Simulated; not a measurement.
The numbers below are computed, except where a source is named.
Species: No11+. Configuration: [Hg] 5f7 6p4 (not the ground configuration).

Level of theory: scalar-relativistic Kohn-Sham, r2SCAN, spin-polarised, spherical densities, finite nucleus; open shells are filled with parallel spins first (spin-orbit coupling, left out, can overturn this in heavy ions); meta-GGA in the generalised Kohn-Sham scheme; Fermi nuclear charge, rms radius 5.9 fm (estimated from 0.836 A^(1/3) + 0.57 fm) (a radial shooting solver on a logarithmic mesh with Libxc functionals).

Energy parts (hartree):
| part | energy |
|---|---|
| total | -36511.5607 |
| kinetic | 45134.9694 |
| electron-nucleus | -93778.4750 |
| Hartree | 12695.5885 |
| exchange-correlation | -563.6437 |

Orbitals (lengths in bohr, moments of r in powers of bohr; <r^-3> diverges for s and p1/2):
[
 {"orbital": "1s up", "occ.": "1", "eigenvalue (hartree)": "-5523.529", "<r^2>": "0.0001927", "<r^4>": "1.106e-07", "<r^-3>": "-", "<1/r>": "149.8"},
 {"orbital": "1s down", "occ.": "1", "eigenvalue (hartree)": "-5523.519", "<r^2>": "0.0001927", "<r^4>": "1.106e-07", "<r^-3>": "-", "<1/r>": "149.8"},
 {"orbital": "2s up", "occ.": "1", "eigenvalue (hartree)": "-1083.818", "<r^2>": "0.002837", "<r^4>": "0.00001432", "<r^-3>": "-", "<1/r>": "35.42"},
 {"orbital": "2s down", "occ.": "1", "eigenvalue (hartree)": "-1083.815", "<r^2>": "0.002837", "<r^4>": "0.00001432", "<r^-3>": "-", "<1/r>": "35.42"},
 {"orbital": "2p up", "occ.": "3", "eigenvalue (hartree)": "-864.1992", "<r^2>": "0.002707", "<r^4>": "0.00001475", "<r^-3>": "74760", "<1/r>": "27.63"},
 {"orbital": "2p down", "occ.": "3", "eigenvalue (hartree)": "-864.1926", "<r^2>": "0.002707", "<r^4>": "0.00001475", "<r^-3>": "74760", "<1/r>": "27.63"},
 {"orbital": "3s up", "occ.": "1", "eigenvalue (hartree)": "-288.6595", "<r^2>": "0.01823", "<r^4>": "0.0005032", "<r^-3>": "-", "<1/r>": "12.90"},
 {"orbital": "3s down", "occ.": "1", "eigenvalue (hartree)": "-288.5772", "<r^2>": "0.01822", "<r^4>": "0.0005029", "<r^-3>": "-", "<1/r>": "12.90"},
 {"orbital": "3p up", "occ.": "3", "eigenvalue (hartree)": "-228.9286", "<r^2>": "0.02051", "<r^4>": "0.0006589", "<r^-3>": "18930", "<1/r>": "10.76"},
 {"orbital": "3p down", "occ.": "3", "eigenvalue (hartree)": "-228.8393", "<r^2>": "0.02050", "<r^4>": "0.0006586", "<r^-3>": "18940", "<1/r>": "10.76"},
 {"orbital": "3d up", "occ.": "5", "eigenvalue (hartree)": "-185.0872", "<r^2>": "0.01728", "<r^4>": "0.0005190", "<r^-3>": "1884", "<1/r>": "9.829"},
 {"orbital": "3d down", "occ.": "5", "eigenvalue (hartree)": "-185.0169", "<r^2>": "0.01728", "<r^4>": "0.0005187", "<r^-3>": "1885", "<1/r>": "9.831"},
 {"orbital": "4s up", "occ.": "1", "eigenvalue (hartree)": "-83.60312", "<r^2>": "0.08224", "<r^4>": "0.009635", "<r^-3>": "-", "<1/r>": "5.655"},
 {"orbital": "4s down", "occ.": "1", "eigenvalue (hartree)": "-83.56093", "<r^2>": "0.08230", "<r^4>": "0.009646", "<r^-3>": "-", "<1/r>": "5.650"},
 {"orbital": "4p up", "occ.": "3", "eigenvalue (hartree)": "-64.11366", "<r^2>": "0.09905", "<r^4>": "0.01422", "<r^-3>": "5270", "<1/r>": "4.826"},
 {"orbital": "4p down", "occ.": "3", "eigenvalue (hartree)": "-64.08662", "<r^2>": "0.09906", "<r^4>": "0.01421", "<r^-3>": "5262", "<1/r>": "4.823"},
 {"orbital": "4d up", "occ.": "5", "eigenvalue (hartree)": "-47.32220", "<r^2>": "0.1070", "<r^4>": "0.01744", "<r^-3>": "488.2", "<1/r>": "4.345"},
 {"orbital": "4d down", "occ.": "5", "eigenvalue (hartree)": "-47.28646", "<r^2>": "0.1070", "<r^4>": "0.01739", "<r^-3>": "487.6", "<1/r>": "4.343"},
 {"orbital": "4f up", "occ.": "7", "eigenvalue (hartree)": "-30.61827", "<r^2>": "0.1003", "<r^4>": "0.01729", "<r^-3>": "113.0", "<1/r>": "4.001"},
 {"orbital": "4f down", "occ.": "7", "eigenvalue (hartree)": "-30.54566", "<r^2>": "0.1002", "<r^4>": "0.01719", "<r^-3>": "112.9", "<1/r>": "4.000"},
 {"orbital": "5s up", "occ.": "1", "eigenvalue (hartree)": "-25.20150", "<r^2>": "0.3322", "<r^4>": "0.1530", "<r^-3>": "-", "<1/r>": "2.621"},
 {"orbital": "5s down", "occ.": "1", "eigenvalue (hartree)": "-24.97407", "<r^2>": "0.3297", "<r^4>": "0.1508", "<r^-3>": "-", "<1/r>": "2.636"},
 {"orbital": "5p up", "occ.": "3", "eigenvalue (hartree)": "-18.90762", "<r^2>": "0.4254", "<r^4>": "0.2542", "<r^-3>": "1388", "<1/r>": "2.231"},
 {"orbital": "5p down", "occ.": "3", "eigenvalue (hartree)": "-18.61884", "<r^2>": "0.4223", "<r^4>": "0.2508", "<r^-3>": "1407", "<1/r>": "2.244"},
 {"orbital": "5d up", "occ.": "5", "eigenvalue (hartree)": "-12.98355", "<r^2>": "0.5493", "<r^4>": "0.4394", "<r^-3>": "113.1", "<1/r>": "1.911"},
 {"orbital": "5d down", "occ.": "5", "eigenvalue (hartree)": "-12.65705", "<r^2>": "0.5459", "<r^4>": "0.4354", "<r^-3>": "114.6", "<1/r>": "1.921"},
 {"orbital": "6s up", "occ.": "1", "eigenvalue (hartree)": "-9.05963", "<r^2>": "1.303", "<r^4>": "2.310", "<r^-3>": "-", "<1/r>": "1.249"},
 {"orbital": "6s down", "occ.": "1", "eigenvalue (hartree)": "-8.74263", "<r^2>": "1.324", "<r^4>": "2.396", "<r^-3>": "-", "<1/r>": "1.238"},
 {"orbital": "5f up", "occ.": "7", "eigenvalue (hartree)": "-7.33914", "<r^2>": "0.8247", "<r^4>": "1.075", "<r^-3>": "18.67", "<1/r>": "1.519"},
 {"orbital": "6p up", "occ.": "3", "eigenvalue (hartree)": "-7.12356", "<r^2>": "1.739", "<r^4>": "4.112", "<r^-3>": "350.6", "<1/r>": "1.055"},
 {"orbital": "5f down", "occ.": "0", "eigenvalue (hartree)": "-6.99630", "<r^2>": "0.8310", "<r^4>": "1.106", "<r^-3>": "18.80", "<1/r>": "1.520"},
 {"orbital": "6p down", "occ.": "1", "eigenvalue (hartree)": "-6.85215", "<r^2>": "1.786", "<r^4>": "4.354", "<r^-3>": "336.1", "<1/r>": "1.037"}
]

The highest occupied level is 6p down at -186.46 eV. The configuration is held as typed, so some empty levels lie below it. The density falls to 0.001 e/bohr^3 at r = 2.50 bohr. Spin moment in Bohr magnetons: 9. The spin density at the nucleus is -147.1 e/bohr^3 (1s -15.8, 2s 2.3, 3s -90.0, 4s 137.1, 5s -291.2, 6s 110.5).

The run behind this took 0.27 s on one thread (processor not recorded).
